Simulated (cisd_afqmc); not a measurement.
Input (AFQMC/CISD/cc-pV(T+d)Z; cisd_afqmc is a phaseless AFQMC code with CISD trial states that reads the integrals written by the unnamed code): A basis named .json is the Basis Set Exchange file of that set.

Unnamed-code input:
```python
import cisd_afqmc

open("ham.yaml", "w").write("""\
crystal:
  periodic: [false, false, false]
  atoms:
    - {symbol: O, position_ang: [-0.29422400, -0.13665600, 1.04450800]}
    - {symbol: Si, position_ang: [0.20457600, 0.12954400, -0.53069200]}
    - {symbol: H, position_ang: [-1.13022400, 0.26444400, 1.30450800]}
    - {symbol: H, position_ang: [-0.83332400, -0.31695600, -1.52259200]}
    - {symbol: H, position_ang: [1.45327600, -0.66785600, -0.70829200]}
basis:
  gaussian:
    orbitals: cc-pV_T+d_Z.json
magnetization: {spin_polarized: true, initial_magnetization: 1}
correlation: {method: ccsd, electrons: outside_noble_gas, hamiltonian_folder: ham}
""")
rep = cisd_afqmc.dft("ham.yaml")
e_ccsd = rep["correlation"]["coupled_cluster"]["energy"]["hartree"]
out = cisd_afqmc.run("ham", e_ccsd, trial="CISD", walkers=1000, populations=1, threads=12, dt=0.005, steps=40, early=24, settle=10, least=100,
    cut=5e-5, rank_cut=2e-4, target=0.0004, seconds=1000, seed=4, memory=62639, gpu=True)
```

Output:

```
orbitals 105, occupied [7, 6], factors 533 of 648, rank of the doubles 461 of 1280
E(HF) = -365.586041
E(CCSD) on the cut factors = -365.958009, shift to the whole factors -0.000014
Energy of the trial state on the determinant = -365.957994
  tau behind 7.2 of longer steps, mean of the populations' last blocks
   2.0  -365.97136
   4.0  -365.97016
   6.0  -365.97218
   8.0  -365.97133
  10.0  -365.97194
  12.0  -365.97170
  14.0  -365.97169
  16.0  -365.97141
  18.0  -365.97142
  20.0  -365.97162
  22.0  -365.97048
blocks 100 (0 outliers left out), error by blocks joined: 1: 0.00017, 2: 0.00020, 4: 0.00024, 8: 0.00026
E(AFQMC/CISD) = -365.97139 +/- 0.00026
```
